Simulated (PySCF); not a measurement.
Isomers of CH12OSSi5, mass 211.946 u with the commonest isotopes. Method: PBE0/pcSseg-1 in PySCF (dipole) on a GFN2-xTB geometry, gas phase. One conformer each, none proved a minimum here; rigid rotors.

**Question.** Order these by rotational constant A, smallest first.
A. `[CH3:1][S:2][Si@@H:3]1[SiH2:4][SiH2:5][Si@@H:6]1[O:7][SiH3:8]` with C1–S2–Si3–Si4 -67°, Si5–Si6–O7–Si8 -59°
B. `[CH3:1][O:2][Si@@H:3]1[SiH2:4][SiH2:5][SiH2:6][S:7][SiH2:8]1` with C1–O2–Si3–Si4 -56°, O2–Si3–Si4–Si5 -143°, Si3–Si4–Si5–Si6 28°, Si4–Si5–Si6–S7 -50°, Si5–Si6–S7–Si8 73°
C. `[CH3:1][S:2][Si@H:3]1[SiH2:4][Si@@H:5]([O:6][SiH3:7])[SiH2:8]1` with C1–S2–Si3–Si4 -54°, Si4–Si5–O6–Si7 34°, S2–Si3–Si4–Si5 111°, Si3–Si4–Si5–O6 -107°, Si4–Si5–Si8–Si3 -5°, S2–Si3–Si8–Si5 -111°
D. `[CH3:1][S:2][Si@@H:3]1[SiH2:4][SiH2:5][Si@H:6]1[O:7][SiH3:8]` with C1–S2–Si3–Si4 -67°, Si5–Si6–O7–Si8 44°, S2–Si3–Si4–Si5 -98°, Si3–Si4–Si5–Si6 -10°, Si4–Si5–Si6–O7 -94°, S2–Si3–Si6–Si5 98°
E. `[CH3:1][S:2][Si@H:3]1[SiH2:4][Si@H:5]([O:6][SiH3:7])[SiH2:8]1` with C1–S2–Si3–Si4 -52°, Si4–Si5–O6–Si7 -55°, S2–Si3–Si4–Si5 108°, Si3–Si4–Si5–O6 118°, Si4–Si5–Si8–Si3 -5°, S2–Si3–Si8–Si5 -109°

**Answer.** A (775.0 MHz), C (908.3 MHz), B (975.4 MHz), D (1084 MHz), E (1551 MHz).

**Question.** Order these by rotational constant B, smallest first.
A. `[CH3:1][S:2][Si@@H:3]1[SiH2:4][SiH2:5][Si@H:6]1[O:7][SiH3:8]` with C1–S2–Si3–Si4 -67°, Si5–Si6–O7–Si8 44°, S2–Si3–Si4–Si5 -98°, Si3–Si4–Si5–Si6 -10°, Si4–Si5–Si6–O7 -94°, S2–Si3–Si6–Si5 98°
B. `[CH3:1][O:2][Si@@H:3]1[SiH2:4][SiH2:5][SiH2:6][S:7][SiH2:8]1` with C1–O2–Si3–Si4 -56°, O2–Si3–Si4–Si5 -143°, Si3–Si4–Si5–Si6 28°, Si4–Si5–Si6–S7 -50°, Si5–Si6–S7–Si8 73°
C. `[SiH3:1][O:2][SiH2:3][Si@:4]1([SiH3:5])[SiH2:6][CH2:7][S:8]1` with Si1–O2–Si3–Si4 180°, O2–Si3–Si4–Si5 47°
D. `[CH3:1][S:2][Si:3]1([OH:4])[SiH2:5][SiH2:6][SiH2:7][SiH2:8]1` with C1–S2–Si3–O4 177°, S2–Si3–O4–H 30°, S2–Si3–Si5–Si6 -141°, Si3–Si5–Si6–Si7 8°, Si5–Si6–Si7–Si8 0°, Si6–Si7–Si8–Si3 -7°
E. `[CH3:1][S:2][Si@@H:3]1[SiH2:4][SiH2:5][Si@@H:6]1[O:7][SiH3:8]` with C1–S2–Si3–Si4 -67°, Si5–Si6–O7–Si8 -59°
F. `[CH3:1][S:2][Si@H:3]1[SiH2:4][Si@H:5]([O:6][SiH3:7])[SiH2:8]1` with C1–S2–Si3–Si4 -52°, Si4–Si5–O6–Si7 -55°, S2–Si3–Si4–Si5 108°, Si3–Si4–Si5–O6 118°, Si4–Si5–Si8–Si3 -5°, S2–Si3–Si8–Si5 -109°
G. `[CH3:1][S:2][Si@H:3]1[SiH2:4][Si@@H:5]([O:6][SiH3:7])[SiH2:8]1` with C1–S2–Si3–Si4 -54°, Si4–Si5–O6–Si7 34°, S2–Si3–Si4–Si5 111°, Si3–Si4–Si5–O6 -107°, Si4–Si5–Si8–Si3 -5°, S2–Si3–Si8–Si5 -111°

**Answer.** F (371.6 MHz), C (403.1 MHz), A (451.1 MHz), D (512.8 MHz), G (534.2 MHz), B (553.4 MHz), E (621.6 MHz).

**Question.** Order these by radius of gyration √(Σ m r²/M), smallest first.
A. `[CH3:1][S:2][Si@H:3]1[SiH2:4][Si@H:5]([O:6][SiH3:7])[SiH2:8]1` with C1–S2–Si3–Si4 -52°, Si4–Si5–O6–Si7 -55°, S2–Si3–Si4–Si5 108°, Si3–Si4–Si5–O6 118°, Si4–Si5–Si8–Si3 -5°, S2–Si3–Si8–Si5 -109°
B. `[CH3:1][S:2][Si@H:3]1[SiH2:4][Si@@H:5]([O:6][SiH3:7])[SiH2:8]1` with C1–S2–Si3–Si4 -54°, Si4–Si5–O6–Si7 34°, S2–Si3–Si4–Si5 111°, Si3–Si4–Si5–O6 -107°, Si4–Si5–Si8–Si3 -5°, S2–Si3–Si8–Si5 -111°
C. `[CH3:1][S:2][Si@@H:3]1[SiH2:4][SiH2:5][Si@H:6]1[O:7][SiH3:8]` with C1–S2–Si3–Si4 -67°, Si5–Si6–O7–Si8 44°, S2–Si3–Si4–Si5 -98°, Si3–Si4–Si5–Si6 -10°, Si4–Si5–Si6–O7 -94°, S2–Si3–Si6–Si5 98°
D. `[CH3:1][S:2][Si@@H:3]1[SiH2:4][SiH2:5][Si@@H:6]1[O:7][SiH3:8]` with C1–S2–Si3–Si4 -67°, Si5–Si6–O7–Si8 -59°

**Answer.** B (2.486 Å), D (2.529 Å), C (2.591 Å), A (2.707 Å).

| SMILES | point group | Ia (u·Å²) | Ib (u·Å²) | Ic (u·Å²) | κ | μa (D) | μb (D) | μc (D) |
| --- | --- | --- | --- | --- | --- | --- | --- | --- |
| CS[Si@@H]1[SiH2][SiH2][Si@@H]1O[SiH3] | C1 | 652.09 | 813.08 | 1246.98 | 0.17 | 0.92 | 0.54 | 0.05 |
| CO[Si@@H]1[SiH2][SiH2][SiH2]S[SiH2]1 | C1 | 518.14 | 913.24 | 1333.17 | -0.42 | 2.11 | 1.81 | 0.61 |
| CS[Si@H]1[SiH2][Si@H](O[SiH3])[SiH2]1 | near Cs | 325.76 | 1360.10 | 1420.88 | -0.97 | 1.47 | 0.07 | 0.75 |
| CS[Si@H]1[SiH2][Si@@H](O[SiH3])[SiH2]1 | C1 | 556.41 | 946.12 | 1116.50 | -0.64 | 1.65 | 0.02 | 0.05 |
| CS[Si@@H]1[SiH2][SiH2][Si@H]1O[SiH3] | C1 | 466.03 | 1120.26 | 1258.49 | -0.85 | 0.15 | 0.34 | 1.32 |
| [SiH3]O[SiH2][Si@]1([SiH3])[SiH2]CS1 | C1 | 457.47 | 1253.64 | 1347.85 | -0.92 | 0.97 | 0.64 | 1.55 |
| CS[Si]1(O)[SiH2][SiH2][SiH2][SiH2]1 | – | 509.22 | 985.62 | 1139.54 | -0.75 | 0.28 | 0.50 | 0.74 |

Run times: 7 timed runs behind this (PBE0/pcSseg-1 NMR shielding; inputs of 20 atoms) took 93 s to 2.5 min of wall time each (median 2 min), on one thread of Arm Neoverse N1. The hosts were shared with other jobs.
